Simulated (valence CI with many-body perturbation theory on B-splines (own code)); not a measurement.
Values are calculated unless marked as measured or tabulated.
## From CI to CI+MBPT in Cn IX

Method: relativistic CI+MBPT: four valence electrons over a frozen Dirac-Fock core [Rn] 5f14, a basis of 9 s, 9 p, 10 d, 8 f, 5 g, 3 h, 1 i functions for each j, with the one-electron correlation potential Σ1, the two-electron term Σ2, the three-electron term Σ3, Breit, model QED; selected CI, second order for the rest, scaled by the run's own slope (own B-spline code, finite nucleus).

No measured spectrum was set against this ion. As an estimate, terms of the open shell hold to 2 to 4 % of their energy, and close levels can change places; different configurations can be misplaced against each other by 1,000 to 8,000 cm⁻¹. Core correlation moves these levels by up to 15000 cm⁻¹, and in measured spectra 5 to 20 % of such shifts remained as error; rates that hang on mixing are uncertain with them. The start configuration was taken from a lighter ion of the sequence.

Each rung adds one term. CI alone is the Dirac-Coulomb CI over the frozen core; QED comes last and gives the full result, which names the levels. Energies are above (6d3/2^4) J=0 on the same rung, in cm⁻¹.

Levels are named by their leading jj configuration (3d3/2^4 stands for four electrons in 3d with j = 3/2), which in mixed levels can hold well under half, so a name can repeat and another be missing. Letters in brackets count levels of one name in rising energy.

| Level | CI alone |
| --- | --- |
| (6d3/2^3 6d5/2) J=1 | 26016 |
| (6d3/2^3 6d5/2) J=2 | 37495 |
| (6d3/2^3 6d5/2) J=4 | 38799 |
| (6d3/2^3 6d5/2) J=3 | 41782 |
| (6d3/2^2 6d5/2^2) J=0 [a] | 60583 |
| (6d3/2^2 6d5/2^2) J=2 [a] | 62625 |
| (6d3/2^2 6d5/2^2) J=4 [a] | 64241 |
| (6d3/2^2 6d5/2^2) J=3 [a] | 65803 |
| (6d3/2^2 6d5/2^2) J=5 | 70768 |
| (6d3/2^2 6d5/2^2) J=1 | 70467 |
| (6d3/2^2 6d5/2^2) J=6 | 74336 |
| (6d3/2^2 6d5/2^2) J=2 [b] | 76566 |
| (6d3/2^2 6d5/2^2) J=3 [b] | 77232 |
| (6d3/2^2 6d5/2^2) J=4 [b] | 77846 |
| (6d3/2^2 6d5/2^2) J=2 [c] | 86876 |
| (6d3/2^2 6d5/2^2) J=4 [c] | 92077 |

**Question.** What do these energies become with core correlation, Breit and QED?

**Answer.** (6d3/2^3 6d5/2) J=1 28424 (+2408); (6d3/2^3 6d5/2) J=2 40303 (+2807); (6d3/2^3 6d5/2) J=4 41340 (+2541); (6d3/2^3 6d5/2) J=3 44505 (+2724); (6d3/2^2 6d5/2^2) J=0 [a] 66306 (+5724); (6d3/2^2 6d5/2^2) J=2 [a] 67798 (+5173); (6d3/2^2 6d5/2^2) J=4 [a] 69408 (+5167); (6d3/2^2 6d5/2^2) J=3 [a] 70691 (+4888); (6d3/2^2 6d5/2^2) J=5 75683 (+4915); (6d3/2^2 6d5/2^2) J=1 76453 (+5986); (6d3/2^2 6d5/2^2) J=6 79326 (+4990); (6d3/2^2 6d5/2^2) J=2 [b] 82171 (+5605); (6d3/2^2 6d5/2^2) J=3 [b] 82364 (+5131); (6d3/2^2 6d5/2^2) J=4 [b] 83198 (+5352); (6d3/2^2 6d5/2^2) J=2 [c] 93851 (+6975); (6d3/2^2 6d5/2^2) J=4 [c] 97996 (+5920).

**Question.** How does the ionisation energy move along the ladder, and which term matters most?

**Answer.** CI alone 117.58, + Σ1 119.45, + Σ2 120.44, + Σ3 120.43, + Breit 120.37, + QED 120.39 eV. The largest step is Σ1, 1.87 eV.

Cost: the run behind this took 5.7 min of wall time on one thread of Intel Xeon at 2.3 GHz. The host was shared, so the time is rough.
